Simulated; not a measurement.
C$_{3}$GaN$_{3}$O$_{3}$ (`O=C=[N][Ga]([N]=C=O)[N]=C=O`), 10 atoms. Charge 0, multiplicity 1. Correlated methods include outer-core shells of Ga, which these sets cover unevenly. Scalar relativity is left out up to krypton. Hardware: A = 2 threads of an AMD EPYC 7R13 on a shared host; B = 2 threads of an AMD EPYC 7R13 on a shared host and a share of an NVIDIA H100 80 GB. Correlated methods freeze the cores. Open-shell runs search over several starts.

(1) Give the basis size and wall time and peak host memory of each of these runs. RKS B3LYP-D4/def2-TZVPP energy and forces [B]; UHF-CCSD(T)/def2-TZVPP energy of the cation [B]; direct RPA on PBE orbitals/def2-TZVPP energy [B]; RKS BLYP-D4/def2-TZVPP energy [B]; RKS HSE06 (plane-wave form)-D4/def2-TZVPP energy [B]; UKS ωB97X-V/def2-TZVPP energy of the cation [B]; UKS B3LYP-D4/def2-TZVPP energy of the cation [B]; UKS B2PLYP (frozen core)/def2-TZVPP energy of the cation [B]; UKS r2SCAN-D4/def2-TZVPP energy of the cation [B]; RKS PBE0-D4/def2-TZVP relaxation (11 steps) [B]; RKS PBE0-D4/def2-SVP energy [A]; UKS PBE-D4/def2-TZVPP energy of the cation [B]. (An estimate is asked.)

## Answers

(1) Computed: Other jobs shared the machine, so times are rough.

```csv
level,job,functions,wall time,peak host memory (GiB)
RKS PBE0-D4/def2-SVP,energy [A],158,4.6 s,0.5
direct RPA on PBE orbitals/def2-TZVPP,energy [B],327,8 s,1.4
RKS B3LYP-D4/def2-TZVPP,energy and forces [B],327,9.5 s,0.96
RKS HSE06 (plane-wave form)-D4/def2-TZVPP,energy [B],327,12 s,0.86
RKS BLYP-D4/def2-TZVPP,energy [B],327,18 s,0.83
UKS B3LYP-D4/def2-TZVPP,energy of the cation [B],327,46 s,0.96
UKS B2PLYP (frozen core)/def2-TZVPP,energy of the cation [B],327,53 s,1.4
RKS PBE0-D4/def2-TZVP,relaxation (11 steps) [B],327,58 s,0.98
UKS r2SCAN-D4/def2-TZVPP,energy of the cation [B],327,70 s,1
UKS PBE-D4/def2-TZVPP,energy of the cation [B],327,70 s,0.96
UKS ωB97X-V/def2-TZVPP,energy of the cation [B],327,91 s,1.1
UHF-CCSD(T)/def2-TZVPP,energy of the cation [B],327,3.6 min,2.5
```

B3LYP here is the variant with VWN-RPA as its local correlation; programs differ in this.
